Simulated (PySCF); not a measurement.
Match the calculated data to a structure.

All candidates are C4H4F4O2.

| technique | computed result |
| --- | --- |
| 1H NMR | chemical shifts (computed TMS as zero) by class: 6.81 (1 H), 6.37 (1 H), 6.26 (1 H), 4.54 (1 H) ppm [GIAO PBE0/pcSseg-1] |
| Rotational structure | rotational constants A, B, C: 2.190, 1.014, 0.773 GHz [GFN2-xTB] |
| 13C NMR | chemical shifts (computed TMS as zero) by class: 125.8 (1 C), 120.4 (1 C), 112.6 (1 C), 82.9 (1 C) ppm [GIAO PBE0/pcSseg-1] |
| UV, strongest line | among the 8 lowest singlet transitions: S4 at 9.23 eV (134 nm, f = 0.056) [TDDFT B3LYP/def2-SVPD] |
| NMR, other nuclei | isotropic shieldings of nuclei other than C and H, by class: 165 (1 O), 221 (1 O), 263 (1 F), 313 (1 F), 322 (1 F), 332 (1 F) ppm [GIAO PBE0/pcSseg-1] |
| UV, first state | lowest singlet excitation: 8.74 eV (142 nm, f = 0.011) [TDDFT B3LYP/def2-SVPD] |

The electronic properties come from PySCF, for the isolated species, density fitting. Levels stand in brackets. Geometry: GFN2-xTB, one conformer, isolated molecule. NMR values are class means; diastereotopic atoms form classes of their own.

Question: Which candidate is it?
A. `F[C@@H]1OC[C@H](C(F)(F)F)O1`
B. `FC(F)[C@@H]1O[C@@H](F)O[C@@H]1F`
C. `F[C@@H]1CO[C@@H]1OC(F)(F)F`
D. `F[C@@H]1C[C@@H](F)OC(F)(F)O1`

Answer: B. It is `FC(F)[C@@H]1O[C@@H](F)O[C@@H]1F`. Numbering: `[F:1][CH:2]([F:3])[C@@H:4]1[O:5][C@@H:6]([F:7])[O:8][C@@H:9]1[F:10]`. Its formula, C4H4F4O2, gives 1 degree of unsaturation: 1 ring and 0 π bonds in the structure found. 4 carbons fall into 4 classes; from least to most shielded: sp3 carbon bearing two oxygens [C6] (125.8 ppm), CHF2 carbon [C2] (120.4 ppm), sp3 C–F carbon [C9] (112.6 ppm), ring sp3 carbon bound to oxygen [C4] (82.9 ppm). Hydrogen classes from least to most shielded: 1 H on an sp3 carbon bearing two oxygens, C6 (6.81 ppm), 1 H on a CHF2 carbon, C2 (6.37 ppm), 1 H on an sp3 C–F carbon, C9 (6.26 ppm), 1 H on an sp3 carbon bound to oxygen, C4 (4.54 ppm). The other shieldings belong to: 165 ppm, cyclic ether oxygen [O8]; 221 ppm, cyclic ether oxygen [O5]; 263 ppm, alkyl fluorine [F7]; 313 ppm, fluorine of a CF2 group [F1]; 322 ppm, fluorine of a CF2 group [F3]; 332 ppm, alkyl fluorine [F10]. The optimised geometry has point group C1 and is an asymmetric top.

The others, at the same levels:
- `F[C@@H]1OC[C@H](C(F)(F)F)O1` fails: its computed 13C shifts are 132.4 (1 C), 124.5 (1 C), 78.5 (1 C), 67.1 (1 C) ppm, 1H shifts are 6.55 (1 H), 4.60 (1 H), 4.47 (1 H), 4.44 (1 H) ppm and lowest singlet excitation is 7.85 eV (158 nm, f = 0.004) (against 8.74 eV).
- `F[C@@H]1CO[C@@H]1OC(F)(F)F` fails: its computed 13C shifts are 130.8 (1 C), 107.3 (1 C), 86.8 (1 C), 81.0 (1 C) ppm, 1H shifts are 6.09 (1 H), 5.53 (1 H), 5.23 (1 H), 4.96 (1 H) ppm and rotational constant A is 2.542 GHz (against 2.190 GHz).
- `F[C@@H]1C[C@@H](F)OC(F)(F)O1` fails: it has 3 carbon classes against 4; its computed 13C shifts are 128.7 (1 C), 109.4 (2 C), 37.8 (1 C) ppm, 1H shifts are 6.33 (2 H), 2.22 (2 H) ppm and lowest singlet excitation is 8.32 eV (149 nm, f = 0.002) (against 8.74 eV).

Each candidate is one conformer, not necessarily the lowest. Dipoles, sizes and rotational constants follow the conformer. The torsions of the flexible species, by atom-mapped SMILES:
- `[F:1][C@@H:2]1[CH2:3][O:4][C@@H:5]1[O:6][C:7]([F:8])([F:9])[F:10]`: O4–C5–O6–C7 79°, C5–O6–C7–F8 -64°

The conformers of `FC(F)[C@@H]1O[C@@H](F)O[C@@H]1F`, `F[C@@H]1OC[C@H](C(F)(F)F)O1` and `F[C@@H]1C[C@@H](F)OC(F)(F)O1` aren't listed.

Wall-clock times with 14 atoms in the input: PBE0/pcSseg-1 NMR shielding (4 runs), 51 to 77 s each; TDDFT B3LYP/def2-SVPD (3 runs), 1.8 to 2.2 min each; TDDFT PBE0/def2-SVPD, 2.1 min. They ran on one thread of Arm Neoverse N1 (where recorded). The times give a sense of scale, and aren't a controlled comparison. Some hosts were shared with other jobs, which can slow a run.
